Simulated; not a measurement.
C2H6AlFO (`C[CH2][Al]([OH])[F]`) at its PBE0-D4/def2-TZVP geometry, where that method's forces vanish. The species carries charge 0 and has multiplicity 1.

```xyz
11

C    -1.3825   -0.4854    0.4530
C    -0.5246    0.7474    0.1669
Al    1.2899    0.3905   -0.4201
O     1.8460   -1.1948   -0.6006
F     2.3273    1.6345   -0.7561
H    -0.9458   -1.1081    1.2371
H    -2.3900   -0.2090    0.7768
H    -1.4847   -1.1201   -0.4300
H    -0.4647    1.3892    1.0545
H    -0.9996    1.3784   -0.5945
H     2.7288   -1.4226   -0.8870
```

(1) What forces (eV/Å) does r2SCAN-D4/def2-TZVPP give on these atoms? (Best estimate.)

## Answers

(1) The calculation gave: 
```
C1  -0.090 -0.113  0.030
C2   0.134  0.085 -0.043
Al3 -0.027  0.016  0.008
O4  -0.025 -0.027  0.008
F5   0.020  0.041 -0.006
H6  -0.008  0.008 -0.012
H7   0.006 -0.017 -0.002
H8   0.000  0.008  0.014
H9  -0.019  0.010 -0.005
H10 -0.012  0.010  0.015
H11  0.022 -0.020 -0.007
```

Wall times of runs on this molecule (11 atoms): PBE0-D4/def2-TZVPP single point, 2 s; PBE0-D4/def2-TZVP vibrational analysis, 1.8 min. They ran on 4 threads of Arm Neoverse V2. The hosts were shared with other jobs. The program was a development build.
